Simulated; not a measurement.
Species: Eu4+. Configuration: [Xe] 4f5. Calculated with a radial shooting solver on a logarithmic mesh with Libxc functionals: Dirac Kohn-Sham, PBE, spin-unpolarised, spherical densities, point nucleus; open shells fill j = l - 1/2 first.

Spin-orbit splittings of the eigenvalues, e(l+1/2) - e(l-1/2), with zeta = 2 splitting/(2l+1) and mean radii in bohr:

| shell | occ. | splitting (eV) | zeta (eV) | <r> j=l-1/2 | <r> j=l+1/2 |
|---|---|---|---|---|---|
| 2p | 6 | 647.9 | 432.0 | 0.07907 | 0.08581 |
| 3p | 6 | 132.0 | 88.03 | 0.2388 | 0.2517 |
| 3d | 10 | 28.71 | 11.49 | 0.2236 | 0.2276 |
| 4p | 6 | 29.43 | 19.62 | 0.5768 | 0.6055 |
| 4d | 10 | 5.335 | 2.134 | 0.6418 | 0.6518 |
| 4f | 5 | 0.7363 | 0.2104 | 0.8201 | 0.8281 |
| 5p | 6 | 4.647 | 3.098 | 1.446 | 1.520 |
| 5d | 0 | 0.5494 | 0.2197 | 1.960 | 1.988 |

Run time: the run behind this needed 0.19 s of wall time on one thread (processor not recorded).
